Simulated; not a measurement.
Values are calculated unless marked as measured or tabulated.
Kinetic energies: the exact non-interacting value of the Kohn-Sham orbitals and orbital-free approximations, as 100 (|E| - |E exact|)/|E exact|, negative where the magnitude is too small. Species: P4+ [Ne] 3s1; I2+ [Kr] 4d10 5s2 5p3; Ge4+ [Ar] 3d10; No [Rn] 5f14 7s2. Level of theory: non-relativistic Kohn-Sham, PBE, spin-polarised, spherical densities, point nucleus (a radial shooting solver on a logarithmic mesh with Libxc functionals). Every spin shell is full or empty, so the densities are truly spherical. Functionals are evaluated on that one density, not self-consistently.

| functional | P4+ | I2+ | Ge4+ | No |
|---|---|---|---|---|
| exact (hartree) | 336.633 | 6916.48 | 2071.59 | 32788.6 |
| Thomas-Fermi | -7.40 | -5.21 | -6.18 | -4.26 |
| TF + vW/9 | -0.41 | -0.68 | -0.81 | -0.63 |
| TF + vW/5 | +5.18 | +2.95 | +3.50 | +2.27 |
| APBEK | +0.37 | +0.11 | +0.03 | +0.06 |
| revAPBEK | +0.75 | +0.28 | +0.27 | +0.18 |
| LKT | +32.19 | +18.76 | +22.89 | +14.53 |
| PG1 | +26.24 | +14.73 | +18.14 | +11.30 |
| DePristo-Kress | +0.17 | -0.11 | -0.15 | -0.19 |
| Ernzerhof | +0.34 | -0.41 | -0.42 | -0.45 |

Time and hardware: 4 timed runs behind this took 0.18 to 0.52 s of wall time each, on one thread (processor not recorded).
